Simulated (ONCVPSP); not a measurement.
## Pseudopotential generation for Ni (Z = 28): ONCV, LDA (Perdew-Wang 92), scalar-relativistic.

Input for ONCVPSP 4.0.1:

```
# ATOM AND REFERENCE CONFIGURATION
# atsym  z   nc   nv     iexc    psfile
  Ni 28.00    3    5  -001012      upf
#
#   n    l    f
    1    0    2.00
    2    0    2.00
    2    1    6.00
    3    0    2.00
    3    1    6.00
    3    2    8.00
    4    0    1.75
    4    1    0.25
#
# PSEUDOPOTENTIAL AND OPTIMIZATION
# lmax
    2
#
#   l,   rc,      ep,       ncon, nbas, qcut
    0    1.15    0.00    3    6    9.80
    1    0.40    0.00    4    8   41.40
    2    1.55    0.00    4    9   12.20
#
# LOCAL POTENTIAL
# lloc, lpopt,  rc(5),   dvloc0
    4    1    0.30    0.00
#
# VANDERBILT-KLEINMAN-BYLANDER PROJECTORs
# l, nproj, debl
    0    2    1.20
    1    2    1.30
    2    2    2.00
#
# MODEL CORE CHARGE
# icmod, fcfact, rcfact
    1    0.35    0.00
#
# LOG DERIVATIVE ANALYSIS
# epsh1, epsh2, depsh
   -6.00    5.00    0.04
#
# OUTPUT GRID
# rlmax, drl
    6.00    0.01
#
# TEST CONFIGURATIONS
# ncnf
    4
# nvcnf
#   n    l    f
    5
    3    0    2.00
    3    1    6.00
    3    2    8.00
    4    0    2.00
    4    1    0.00
#
    5
    3    0    2.00
    3    1    6.00
    3    2    8.00
    4    0    1.00
    4    1    0.00
#
    5
    3    0    2.00
    3    1    6.00
    3    2    8.00
    4    0    0.00
    4    1    0.00
#
    5
    3    0    2.00
    3    1    6.00
    3    2    8.00
    4    0    1.50
    4    1    0.00
#
```

Command:

```bash
oncvpsp.x < Ni.dat > Ni.out
```

Output (shortened: citation, most of the input echo, consistency checks and plot data are left out):

```
[... start of the log left out ...]

    Fraction of norm inside rc  0.918502
    Optimizing pswf for qcut=   9.81 a_B^-1,  ecut=  48.14 Ha
    Residual kinetic energy error=  1.11D-05 Ha

    Energy error per electron        Cutoff
         Ha          eV             Ha
         0.01000     0.27211       24.92
         0.00100     0.02721       34.64
         0.00010     0.00272       41.22
         0.00001     0.00027       49.79

Calculating optimized projector #   2

 for l=   0

    Fraction of norm inside rc  0.033377
    Optimizing pswf for qcut=   9.81 a_B^-1,  ecut=  48.14 Ha
    Residual kinetic energy error=  4.23D-06 Ha

    Energy error per electron        Cutoff
         Ha          eV             Ha
         0.01000     0.27211        9.10
         0.00100     0.02721       29.28
         0.00010     0.00272       38.65
         0.00001     0.00027       45.71

Calculating optimized projector #   1

 for l=   1

    Fraction of norm inside rc  0.078740
    Optimizing pswf for qcut=  41.44 a_B^-1,  ecut= 858.75 Ha
    Residual kinetic energy error=  4.16D+00 Ha
 ERROR pspot:  first pseudo wave function has node,          program will stop
 ERROR pspot: try changing psp parameters for this l
```

The run stopped because the optimised pseudo-wave of the first projector has a node, so the radial equation cannot be inverted for a potential.

The run took about 0.96 s on one core of a shared server CPU.
